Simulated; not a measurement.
A nudged elastic band was laid between two geometries of CH$_{5}$BOSi (9 atoms, charge 0, multiplicity 1).

Method: RKS PBE0/def2-SVP.

| Item | Value |
| --- | --- |
| movable images | 7 |
| climbing image | yes |
| spring | 5.0 eV/Å² |
| optimiser | quadratic models (default) |
| start path | through a guess of the saddle point |
| force threshold | 0.03 eV/Å |
| iteration limit | 60 |
| end points | relaxed |

Initial state:

```xyz
9
Properties=species:S:1:pos:R:3
B -0.164 1.145 -0.897
C 0.456 -0.224 -0.871
Si 0.265 -1.099 0.599
O -0.532 -0.527 1.911
H -0.110 1.873 -1.864
H -0.759 1.580 0.082
H 0.997 -0.659 -1.717
H 0.742 -2.452 0.967
H -0.895 0.362 1.789
```

Final state:

```xyz
9
Properties=species:S:1:pos:R:3
B -0.218 0.981 -0.731
C 0.651 -0.207 -0.984
Si 0.904 -1.601 0.075
O -0.050 -0.753 1.564
H -0.409 1.891 -1.507
H -0.856 1.144 0.326
H 1.152 -0.278 -1.961
H -0.720 -1.260 2.042
H -0.452 0.083 1.176
```

Task: What changes between the two ends?

Result: Bonds broken: Si3–H8. Bonds formed: O4–H8.

Task: Give the energies along the band, and the barrier.

Result: It converged. The highest image is number 4 of 0 to 8, 3.01 eV above the first end and 1.66 eV above the last; the last end lies 1.35 eV above the first. Neighbouring images differ by up to 1.3 eV, so the band resolves the path poorly. A vibrational analysis at the climbing image gives one clearly imaginary mode, 1557i cm⁻¹: a first-order saddle point. The orbitals stay closed-shell, which can raise the energy where a bond breaks towards radicals; this wasn't checked here.

```
image  path coordinate (Å)  energy (eV)  Si3–H8 (Å)  O4–H8 (Å)
    0                 0.00         0.00        1.48       2.49
    1                 0.42         0.14        1.48       2.34
    2                 0.84         0.76        1.48       2.07
    3                 1.25         2.01        1.52       1.71
    4                 1.67         3.01        1.64       1.30
    5                 2.13         2.04        2.01       1.00
    6                 2.58         1.57        2.42       0.97
    7                 3.04         1.42        2.56       0.97
    8                 3.49         1.35        2.57       0.97
```

Task: What is the geometry of the highest image?

Result: 
```xyz
9
Properties=species:S:1:pos:R:3:forces:R:3
B -0.132 1.116 -0.867 0.00 0.00 0.00
C 0.551 -0.209 -1.067 0.00 0.00 -0.01
Si 0.647 -1.244 0.325 0.00 -0.01 0.01
O -0.184 -0.588 1.783 0.02 0.02 0.01
H -0.273 1.909 -1.774 -0.01 0.00 0.00
H -0.592 1.444 0.217 0.01 0.00 0.00
H 0.988 -0.524 -2.020 0.01 0.00 0.01
H -0.019 -1.878 1.687 -0.01 -0.01 0.00
H -0.985 -0.027 1.718 0.00 -0.01 -0.01
```

The run took 3.1 min on 2 threads of Intel(R) Xeon(R) Platinum 8488C (Sapphire Rapids), on a shared host, peak memory 0.17 GiB.
